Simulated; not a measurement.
Reactions of AlB2H5O (`B[O][AlH][BH2]`).

Isolated molecules relaxed with PBE0-D4/def2-TZVP; ΔE leaves out vibrations. CCSD(T)/CBS adds triple-zeta CCSD(T) − MP2 to the extrapolated MP2 energy (def2 sets, frozen cores). This one scheme is used for every species, atoms too. DFT in def2-TZVPP. No spin–orbit coupling; open shells (•) take unrestricted orbitals. Spin–orbit coupling would lower the free atoms: a little for Al, B, O. For Br outer-core shells are correlated without core-valence functions, so the limit isn't a true one: a few kJ/mol of doubt a bond, and 10 to 20 or more in all where bonds break to atoms. Scalar relativity is left out up to krypton. One conformer a species, not always the lowest.

| reaction | r2SCAN-D4 (kJ/mol) | PBE0-D4 (kJ/mol) | CCSD(T)/CBS(def2) (kJ/mol) |
| --- | --- | --- | --- |
| `B[O][AlH][BH2]` → Al• + 2 B• + 5 H• + O• | 3083 | 3042 | 3054 |
| `B[O][AlH][BH2]` + `C=C=N` → `BN=C=C` + `[BH2][AlH][OH]` | 10 | 10 | 18 |
| `B[O][AlH][BH2]` + `NBBr` → `BBBr` + `B[O][AlH][NH2]` | 12 | 22 | 16 |
| `B[O][AlH][BH2]` + H₂ → `[BH2][AlH2]` + `BO` | 124 | 112 | 123 |
| `B[O][AlH][BH2]` + H₂O → `[BH2][AlH][OH]` + `BO` | -2 | -1 | 1 |
| `B[O][AlH][BH2]` + `N[SiH2][SiH2][SiH3]` → `B[SiH2][SiH2][SiH3]` + `B[O][AlH][NH2]` | -86 | -79 | -78 |
| `B[O][AlH][BH2]` + NH₃ → `B[O][AlH][NH2]` + BH₃ | -122 | -111 | -122 |
| `B[O][AlH][BH2]` + `CN([SiH3])[SiH2]F` → `[BH2][AlH][N](C)[SiH3]` + `BO[SiH2]F` | 18 | 19 | 16 |
| `B[O][AlH][BH2]` + `OC(O)C[SiH3]` → `[BH2][AlH][CH2][SiH3]` + `BOC(O)O` | 126 | 122 | 135 |
| `B[O][AlH][BH2]` + `C#COC(C)F` → `B[O][AlH][CH3]` + `BC(F)OC#C` | -37 | -32 | -35 |

Largest T1 diagnostic: 0.018, for Al•.

Wall times of runs on species here (2 to 14 atoms): PBE0-D4/def2-TZVPP single point (24 runs), 0.05 to 5.5 s each; r2SCAN-D4/def2-TZVPP single point (24 runs), 0.2 to 7.5 s each; PBE0-D4/def2-TZVP relaxation (24 runs), 0.15 s to 1.7 min each; CCSD(T)/def2-TZVPP single point (24 runs), 0.1 s to 15 min each; PBE0-D4/def2-TZVP vibrational analysis (18 runs), 0.15 s to 3.5 min each. They ran on 2 to 4 threads of various AMD EPYC, Arm Neoverse and Intel Xeon processors (where recorded). Some hosts were shared, and the program was a development build.
